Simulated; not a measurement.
Br$_{3}$Ge, charge +1, singlet, at a GFN2-xTB geometry (a state made from the parent by changing its charge). Base run: HF/STO-3G.

Input for the program:
Input:
```yaml
crystal:
  periodic: [false, false, false]
  atoms:
    - {symbol: Br, position_ang: [2.15381486, -0.76656861, 0.03488864]}
    - {symbol: Ge, position_ang: [0.00000000, 0.00000000, 0.00000000]}
    - {symbol: Br, position_ang: [-1.74104207, -1.48206826, -0.00304627]}
    - {symbol: Br, position_ang: [-0.41277279, 2.24863687, -0.03184237]}
basis:
  gaussian:
    orbitals: STO-3G
hamiltonian:
  xc: hf
total_charge: 1
```

Variants of this job, named by their change:

```json
[
 {"change": "base", "basis functions": "72", "E (Eh)": "-9685.67623", "core-seconds (rough)": "2"},
 {"change": "basis = pcseg-0", "basis functions": "88", "E (Eh)": "-9780.25074", "core-seconds (rough)": "3"},
 {"change": "basis = 3-21G", "basis functions": "92", "E (Eh)": "-9745.30969", "core-seconds (rough)": "2"},
 {"change": "basis = cc-pVDZ", "basis functions": "108", "E (Eh)": "-9792.31133", "core-seconds (rough)": "5"},
 {"change": "basis = pc-1", "basis functions": "108", "E (Eh)": "-9791.95927", "core-seconds (rough)": "6"},
 {"change": "basis = 6-31G*", "basis functions": "140", "E (Eh)": "-9791.21515", "core-seconds (rough)": "8"},
 {"change": "basis = aug-pcseg-1", "basis functions": "144", "E (Eh)": "-9791.17240", "core-seconds (rough)": "8"},
 {"change": "basis = pc-2", "basis functions": "172", "E (Eh)": "-9792.53293", "core-seconds (rough)": "8"},
 {"change": "basis = 6-311G**", "basis functions": "176", "E (Eh)": "-9792.25184", "core-seconds (rough)": "8"},
 {"change": "basis = def2-TZVP", "basis functions": "192", "E (Eh)": "-9792.44455", "core-seconds (rough)": "10"},
 {"change": "basis = def2-TZVPD", "basis functions": "225", "E (Eh)": "-9792.44628", "core-seconds (rough)": "10"},
 {"change": "basis = cc-pVQZ", "basis functions": "272", "E (Eh)": "-9792.63599", "core-seconds (rough)": "30"},
 {"change": "basis = def2-QZVP", "basis functions": "300", "E (Eh)": "-9792.63409", "core-seconds (rough)": "20"}
]
```

Totals compare only among sets that treat the same electrons; sets with core potentials leave the core out.
